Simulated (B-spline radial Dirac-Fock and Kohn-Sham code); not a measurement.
# The M5 (3d5/2) hole of mendelevium ions: width and yield against charge

Model: independent-particle radiative and Coulomb Auger rates from relativistic LDA hole-state orbitals, with Dirac-Fock energies. Program: an atomic code on a B-spline grid. Tabulated ground configurations, configuration averages; single configurations, so decays that open only by mixing (as 1s 2s² with 1s 2p² in Be-like ions) are missing and such tiny yields are far too low.

```
 ion  configuration  radiative (eV)  non-radiative (eV)   yield
  Md  [Rn] 5f13 7s2           0.312                4.49  0.0648
 Md⁺  [Rn] 5f13 7s1           0.312                4.50  0.0648
Md²⁺      [Rn] 5f13           0.312                4.50  0.0649
Md³⁺      [Rn] 5f12           0.311                4.49  0.0648
Md⁴⁺      [Rn] 5f11           0.310                4.49  0.0647
Md⁵⁺      [Rn] 5f10           0.309                4.48  0.0646
Md⁶⁺       [Rn] 5f9           0.308                4.47  0.0645
Md⁷⁺       [Rn] 5f8           0.307                4.46  0.0644
```

Values without a named source are computed, but for edge energies of neutral atoms, which are taken from tables.
